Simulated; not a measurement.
The gradient vanishes at this geometry of [WF5(OH)]+ (point group Cs).

```xyz
8

W     -0.2775     0.4815    -0.1317
F     -0.8857     2.1296    -0.3995
F      1.2604     0.9483     0.7094
F      0.7033     0.1681    -1.6169
F     -0.9609     0.0584     1.4870
F     -1.6423    -0.4150    -0.8951
O      0.4728    -1.5964     0.1971
H      1.3299    -1.7745     0.6495
```
Charge +1, spin multiplicity 2.

### Question
Minimum or saddle, according to PBE0/def2-TZVP with def2 ECPs, unrestricted?

### Answer
Minimum. Harmonic wavenumbers (cm⁻¹): 111, 144, 160, 185, 229, 239, 243, 246, 263, 342, 343, 641, 726, 768, 776, 798, 824, 3605. No other multiplicity that converged ends lower. At this point <S²> = 0.75. Spin–orbit coupling is left out, which matters for heavy atoms.
